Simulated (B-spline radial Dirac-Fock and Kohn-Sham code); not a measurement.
Subshell cross sections of Md⁵⁺, photon energy 797 eV

System: mendelevium as Md⁵⁺, configuration 1s2 2s2 2p6 3s2 3p6 3d10 4s2 4p6 4d10 4f14 5s2 5p6 5d10 5f10 6s2 6p6.

Method: independent-particle photoionisation in a Dirac-Hartree-Slater potential with a Latter tail, all multipoles, thresholds from Dirac-Fock ΔSCF. Computed with a radial atomic solver. The asymmetry parameter β is from the dipole term alone. Kinetic energies are from the vacuum level. Open shells are spread statistically over j, without multiplet splitting.

| subshell | electrons | binding (eV) | kinetic (eV) | σ (kb) | β |
| --- | --- | --- | --- | --- | --- |
| 4f5/2 | 6 | 697.7 | 99.31 | 1540 | 0.59 |
| 4f7/2 | 8 | 678.7 | 118.3 | 2120 | 0.48 |
| 5s | 2 | 554.0 | 243.0 | 24.8 | 0.64 |
| 5p1/2 | 2 | 467.7 | 329.3 | 17.1 | -0.03 |
| 5p3/2 | 4 | 365.1 | 431.9 | 96.9 | 0.39 |
| 5d3/2 | 4 | 236.5 | 560.5 | 84.7 | 0.07 |
| 5d5/2 | 6 | 221.0 | 576.0 | 141 | 0.63 |
| 5f5/2 | 4.29 | 79.01 | 718.0 | 119 | 0.69 |
| 5f7/2 | 5.71 | 76.48 | 720.5 | 155 | 0.75 |
| 6s | 2 | 135.8 | 661.2 | 7.05 | 1.01 |
| 6p1/2 | 2 | 105.7 | 691.3 | 4.24 | 0.34 |
| 6p3/2 | 4 | 85.72 | 711.3 | 19.5 | 0.71 |

Branching ratios of the spin-orbit partners (statistical value in brackets): 4f 1.38 (1.33), 5p 5.67 (2.00), 5d 1.66 (1.50), 5f 1.30 (1.33), 6p 4.61 (2.00).

Run: 7.8 s of CPU time on 1 thread of Neoverse-V1 (shared host), peak memory 0.44 GiB.
